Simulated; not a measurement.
C$_{4}$H$_{5}$, charge +1, singlet, at a GFN2-xTB geometry (a state made from the parent by changing its charge); MP2/STO-3G.

Here is a job for the program.
Input:
```yaml
crystal:
  periodic: [false, false, false]
  atoms:
    - {symbol: C, position_ang: [-1.72899474, 0.63648875, -0.05449420]}
    - {symbol: C, position_ang: [-0.57665472, 0.18799818, 0.18513554]}
    - {symbol: C, position_ang: [0.66952407, -0.30040679, 0.47268099]}
    - {symbol: C, position_ang: [1.59170084, -0.52032379, -0.49925228]}
    - {symbol: H, position_ang: [-2.59556936, 0.01689159, -0.27078664]}
    - {symbol: H, position_ang: [-1.98491745, 1.69284026, -0.07060891]}
    - {symbol: H, position_ang: [0.89341678, -0.50651751, 1.51530684]}
    - {symbol: H, position_ang: [1.38173605, -0.31941235, -1.54083603]}
    - {symbol: H, position_ang: [2.57188130, -0.90634003, -0.25749552]}
basis:
  gaussian:
    orbitals: STO-3G
total_charge: 1
magnetization: {spin_polarized: false}
correlation: {method: mp2, electrons: outside_noble_gas}
accuracy: high
```

It wrote (shortened):

```
Functional definition: HF
487 factors; integrals over basis functions are off by at most 2.0e-8 eV
mean field evaluation 1: about -4139.9784 eV, gradient 1.4e1 eV
mean field evaluation 2: about -4140.0535 eV, gradient 1.4e1 eV
mean field evaluation 4: about -4140.8890 eV, gradient 1.5e0 eV
mean field evaluation 8: about -4140.9011 eV, gradient 1.1e-2 eV
mean field -4140.90113726 eV, -152.1753099909 hartree, gradient 4.4e-8 eV, S^2 0.000000; 0 other end points of the search recorded, 0 dependent functions left out; unrestricted orbitals would lower it
mean field evaluation 16: about -4140.9049 eV, gradient 1.3e-1 eV
4 core orbitals not correlated
reference -4140.90113726 eV, -152.1753099909 hartree; 10, 10 occupied and 11, 11 virtual orbitals, 487 factors
second order -6.15841514 eV of doubles, -0.00000000 eV of singles
Total energy: -4147.05955241 eV, -152.4016275730 hartree
```
